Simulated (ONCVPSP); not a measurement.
**Cutoff test, Hf, ONCV**

```json
{
  "Element": "Hf",
  "Generator": "ONCVPSP 4.0.1",
  "Type": "optimised norm-conserving Vanderbilt (ONCV)",
  "Functional": "PBE",
  "Relativity": "scalar-relativistic",
  "Frozen core": "[Kr] 4d10",
  "Valence charge": "26",
  "Reference configuration": "4f14 5s2 5p6 5d2 6s2",
  "Partial waves": "5s+6s: rc 2.05 bohr, ncon 3, nbas 7, qcut 4.5 1/bohr, 3 projectors, debl 1.8 Ha; 5p: rc 1.35 bohr, ncon 5, nbas 9, qcut 6.5 1/bohr, 1 projector; 5d: rc 2.40 bohr, ncon 4, nbas 8, qcut 6 1/bohr, 2 projectors, debl 3.8 Ha; 4f: rc 1.15 bohr, ncon 4, nbas 9, qcut 16.3 1/bohr, 1 projector",
  "Local potential": "polynomial inside 1.00 bohr (lpopt 5, dvloc0 0 Ha)",
  "Core correction": "polynomial model core, fcfact 0.3"
}
```

Question: For each optimised wave give the share of its norm inside rc, the residual kinetic energy above qcut (Ha) and the cutoffs (Ha) for errors of 10, 1, 0.1 and 0.01 mHa per electron.

Answer:

```csv
wave,norm inside rc,residual KE,10 mHa,1 mHa,0.1 mHa,0.01 mHa
5s,0.979,1.9e-05,4.4,5.8,7.1,27.1
6s,0.095,1.2e-04,3.4,5.1,10.7,41.8
s projector 3,0.210,9.0e-04,5.8,10.0,20.7,46.2
5p,0.558,5.6e-03,18.9,68.9,133.1,150.5
5d,0.559,5.8e-07,8.4,11.4,13.8,15.8
d projector 2,0.184,2.4e-05,11.9,15.1,16.9,20.4
4f,0.901,1.8e-06,96.3,108.8,118.5,126.1
```

The occupied waves need 109 Ha and 133 Ha for 1 and 0.1 mHa. Note: no bound ghost flagged; GHOST(+) flagged for s at 49.9 eV. 1 of 4 tests not solved or not reliable.

Run time: the ONCVPSP run behind this took 5.2 s (wall time) on one thread (processor not recorded).
